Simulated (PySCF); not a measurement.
The PySCF input:
```python
from pyscf import gto, scf
from pyscf.geomopt import geometric_solver
from pyscf.hessian import thermo

mol = gto.M(
    atom='''
C    -0.547128    0.143538    0.123535
N     0.699881   -0.298252   -0.239867
H    -0.822977    0.176845    1.271720
H    -1.317256   -0.516732   -0.318195
H    -0.879721    1.229217   -0.202372
H     1.403557    0.337205    0.186706
''',
    basis='cc-pvdz',
    charge=-1,
    spin=0,
    verbose=3,
)

def method(m):
    mf = scf.RHF(m)
    return mf

conv, mol_eq = geometric_solver.kernel(method(mol), maxsteps=100, convergence_set='GAU_TIGHT')
print('optimisation converged:', conv)
print(mol_eq.tostring(format='xyz'))
mf = method(mol_eq)
mf.kernel()
hess = mf.Hessian().kernel()
freq = thermo.harmonic_analysis(mf.mol, hess)
print('frequencies / cm-1', freq['freq_wavenumber'].round(1))
th = thermo.thermo(mf, freq['freq_au'], 298.15, 101325)
thermo.dump_thermo(mf.mol, th)
```

Task: What does this run give for the HOMO-LUMO gap, total energy at the end of the optimisation, harmonic frequencies (imaginary ones negative), zero-point energy?

Result: 
```
Item                                                                                                                 Value
----------------------------------------------  --------------------------------------------------------------------------
HOMO-LUMO gap                                                                                                     11.14 eV
total energy at the end of the optimisation                                                                    -94.5248 Eh
harmonic frequencies (imaginary ones negative)  437, 1090, 1113, 1194, 1470, 1536, 1552, 1590, 2547, 2683, 2968, 3377 cm⁻¹
zero-point energy                                                                                            30.8 kcal/mol
```

The gap belongs to this basis: cc-pVDZ has no diffuse functions, and the anion's LUMO lies above zero energy, so it is no bound level. Diffuse functions would lower it and shrink the gap.

Task: Roughly what does it cost on one core?

Result: roughly 21 core-seconds.
